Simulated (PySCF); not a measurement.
# Radial density of Th(75+) (thorium, charge +75)

TPSSh, [Ne] 3s2 3p3, high-spin 4S determinant. All numbers are calculated (PySCF 2.14, the spin-free X2C one-electron Hamiltonian (Gaussian nucleus), in an even-tempered Gaussian basis (16 s from 26 bohr⁻², ratio 2.5; 12 p from 34 bohr⁻², ratio 2.5; 4 d from 130 bohr⁻², ratio 2.7; 4 f from 190 bohr⁻², ratio 2.7)).

```tsv
r (bohr)	4πr²ρ (e/bohr)	4πr²(ρα − ρβ)
0.0167	107.2	5.6141
0.0281	128.3	10.3532
0.0472	148.9	4.9066
0.0794	64.18	3.6273
0.134	48.12	25.9705
0.225	9.721	6.0264
0.378	0.08418	0.0504
```

Densities and radii are taken from the X2C orbitals without a picture-change correction, which distorts them close to the nucleus.

Spin-orbit coupling, which splits the p, d and f shells strongly at this Z, is absent. Spin-orbit coupling is strong in this species (close to jj coupling), so the high-spin LS determinant is a model state, not a physical level.
